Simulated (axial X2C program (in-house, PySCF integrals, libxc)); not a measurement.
## What spin–orbit coupling does to LiAt

All values were computed with an in-house relativistic program for diatomic molecules. Spin-free means the one-electron spin-free X2C Hamiltonian; two-component (2c) means X2C with spin–orbit coupling and atomic mean-field two-electron Coulomb and Gaunt terms, so the difference of the two also holds small scalar two-electron terms. Basis: At dyall-cv3z [12s14p10d5f1g], Li dyall-cv3z [7s8p2d] (cores contracted in-house); Gaussian nuclei, density fitting, unrestricted open shells. Masses: At 209.987 u, Li 7.016 u.

Spin-free state: M_S = 0, Λ = 0 (closed shell); fragments At + Li.

```json
{"level": "PBE0", "Re (Å)": "2.475", "ωe (cm⁻¹)": "467.2", "De (eV)": "3.401", "μ (D)": "7.05"}
{"level": "HF", "Re (Å)": "2.503", "ωe (cm⁻¹)": "462.1", "De (eV)": "2.510", "μ (D)": "7.62"}
{"level": "MP2", "Re (Å)": "2.508", "ωe (cm⁻¹)": "457.3", "De (eV)": "3.341", "μ (D)": "n/a"}
{"level": "CCSD", "Re (Å)": "2.507", "ωe (cm⁻¹)": "457.0", "De (eV)": "3.275", "μ (D)": "n/a"}
{"level": "CCSD(T)", "Re (Å)": "2.509", "ωe (cm⁻¹)": "455.2", "De (eV)": "3.337", "μ (D)": "n/a"}
{"level": "B97-3", "Re (Å)": "2.479", "ωe (cm⁻¹)": "464.1", "De (eV)": "3.409", "μ (D)": "7.12"}
```

Correlated methods: 8 electrons correlated (number of frozen shells: At 5 s, 4 p, 3 d, 1 f; Li 1 s), 206 virtual spin orbitals or spinors in MP2, 78 natural virtuals in coupled cluster.

Dipoles are positive if Li is the positive end.

Two-component determinant lowest at the distance of the search:

Ω = 0 (closed shell); fragments At + Li.

| level | Re (Å) | ωe (cm⁻¹) | De (eV) | μ (D) |
| --- | --- | --- | --- | --- |
| PBE0 | 2.494 | 449.2 | 2.635 | 6.80 |
| HF | 2.521 | 446.0 | 1.726 | 7.41 |
| MP2 | 2.524 | 442.5 | 2.578 | n/a |
| CCSD | 2.524 | 441.8 | 2.517 | n/a |
| CCSD(T) | 2.525 | 440.3 | 2.576 | n/a |
| B97-3 | 2.499 | 446.0 | 2.624 | 6.89 |

Problem. From the two tables, how do the constants change at the CCSD(T) level (2c against spin-free)?

Solution. At the CCSD(T) level Re goes up by 0.016 Å and ωe drops by 14.9 cm⁻¹; De changes by -0.761 eV.

The state is a single determinant with fixed occupations, the lowest that a limited PBE0 search found. Closed shells are restricted here (equal orbitals for both partners); the stretched side of such a curve lies too high. De is counted from the lowest determinant-based energies of the atoms at the same level, without counterpoise correction. Coupled cluster ran in a truncated set of natural virtual spinors; the MP2 energy of the rest was added. (T) has no such correction and the atoms are truncated less, which lowers De at CCSD(T) by a hundredth of an eV or more. Without a current term, density functionals place determinants with orbital angular momentum somewhat too high. With the outer-core shells frozen, correlated bond lengths of heavy atoms tend to come out a few hundredths of an ångström too long.

Cost: 10 timed runs behind this (inputs of 2 atoms) took 3.8 to 20 s of wall time each (median 8.1 s), on one thread of Arm Neoverse N1. The hosts were shared with other jobs, which can slow a run.
